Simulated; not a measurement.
A set of 12 reactions (ligand exchange), with CCSD(T)/CBS values in kJ/mol:

```json
{"reaction": "`S[CH2][GeH2][Cl]` + HI → `[Cl][GeH2][I]` + CH₃SH", "ΔE": "-86.2"}
{"reaction": "`F[SiH](F)O[SiH3]` + HCl → `F[SiH](Cl)O[SiH3]` + H–F", "ΔE": "51.2"}
{"reaction": "`F[SiH](F)O[SiH3]` + `CNCS` → `CNCS[SiH3]` + `O[SiH](F)F`", "ΔE": "36.8"}
{"reaction": "`N[SiH2][TeH]` + `N[SiH](N)Cl` → `N[SiH2]N[SiH](N)Cl` + H₂Te", "ΔE": "-8.1"}
{"reaction": "`N[SiH2][SiH](F)S` + H–F → `F[SiH](F)S` + `N[SiH3]`", "ΔE": "-151.2"}
{"reaction": "`CO[SiH2]S[SiH](F)F` + `BN` → `BN[SiH](F)F` + `CO[SiH2]S`", "ΔE": "7.9"}
{"reaction": "`[SiH3][SiH2]Cl` + `[SH][GeH3]` → `[SiH3][SiH2][S][GeH3]` + HCl", "ΔE": "25.1"}
{"reaction": "`O[SiH](O)O[SiH2]F` + `OBS` → `F[SiH2]OBS` + `O[SiH](O)O`", "ΔE": "20.3"}
{"reaction": "`B[SiH]([SiH3])O[SiH3]` + `CNCS` → `CNCS[SiH3]` + `B[SiH](O)[SiH3]`", "ΔE": "37.8"}
{"reaction": "`F[SiH2][BH][SnH3]` + `NCF` → `FC[NH][SnH3]` + `B[SiH2]F`", "ΔE": "11.3"}
{"reaction": "`CBNC=[Se]` + `CC(=O)O` → `CBOC(C)=O` + `NC=[Se]`", "ΔE": "7.8"}
{"reaction": "`BC[SiH](O)F` + `CBO` → `CBO[SiH](O)F` + `BC`", "ΔE": "-91.5"}
```

Program: an electronic-structure code. Geometries: PBE0-D4/def2-TZVP. ΔE: electronic, gas phase. CCSD(T)/CBS adds triple-zeta CCSD(T) − MP2 to the extrapolated MP2 energy (def2 sets, frozen cores). This one scheme is used for every species. DFT in def2-TZVPP. B3LYP here is the variant with VWN-RPA as its local correlation; programs differ in this. Elements past krypton have def2 core potentials. For Ge, I, Se, Sn, Te outer-core shells are correlated without core-valence functions, which leaves a few kJ/mol of doubt a bond. Scalar relativity is left out up to krypton. One conformer a species, not always the lowest.

Question: Give the mean, mean absolute and largest difference (level minus CCSD(T)/CBS, kJ/mol) for: r2SCAN-D4, PBE0-D4, B3LYP-D4, ωB97M-V, r2SCAN, PBE0, B3LYP, MP2/def2-TZVPP, SCS-MP2/def2-TZVPP, CCSD(T)/def2-TZVPP, MP2/def2-QZVPP, SCS-MP2/def2-QZVPP, MP2/CBS(def2), CCSD/CBS(def2). (An estimate is asked.)

Answer: Computed: 
```csv
level,mean,mean absolute,largest
r2SCAN-D4,-0.9,4.5,-11.0
PBE0-D4,0.9,7.7,17.8
B3LYP-D4,-0.6,2.5,-5.4
ωB97M-V,-0.7,2.9,-6.8
r2SCAN,-0.9,5.0,-11.1
PBE0,0.9,7.1,-12.7
B3LYP,-0.5,6.0,14.5
MP2/def2-TZVPP,-1.1,2.0,-6.5
SCS-MP2/def2-TZVPP,-1.1,5.0,-14.4
CCSD(T)/def2-TZVPP,0.1,2.5,-8.4
MP2/def2-QZVPP,-1.2,2.3,-5.6
SCS-MP2/def2-QZVPP,-1.2,4.6,-13.5
MP2/CBS(def2),-1.2,3.2,6.0
CCSD/CBS(def2),0.1,3.1,6.0
```

The largest T1 diagnostic in the set is 0.017, for `CBNC=[Se]` (customary mark 0.02).

CCSD(T)/CBS is a level of theory with its own doubt, and the functionals carry their triple-zeta basis error, so these figures describe this set and don't rank the functionals.

Wall times of runs on species here (2 to 14 atoms): PBE0-D4/def2-TZVPP single point (43 runs), 0.15 to 5.5 s each on 2 to 4 threads, plus one NVIDIA H100 GPU for 2 of the runs; B97M-V/def2-TZVPP single point (34 runs), 0.45 to 22 s each on 2 to 4 threads; MP2/def2-QZVPP single point (33 runs), 4 to 38 s each on 2 to 4 threads, plus one NVIDIA H100 GPU for 2 of the runs; PBE0-D4/def2-TZVP vibrational analysis (34 runs), 1.2 s to 7.5 min each on 2 to 4 threads, plus one NVIDIA H100 GPU for one of the runs. They ran on various AMD EPYC, Arm Neoverse and Intel Xeon processors (where recorded). Some hosts and some GPUs were shared, and the program was a development build.
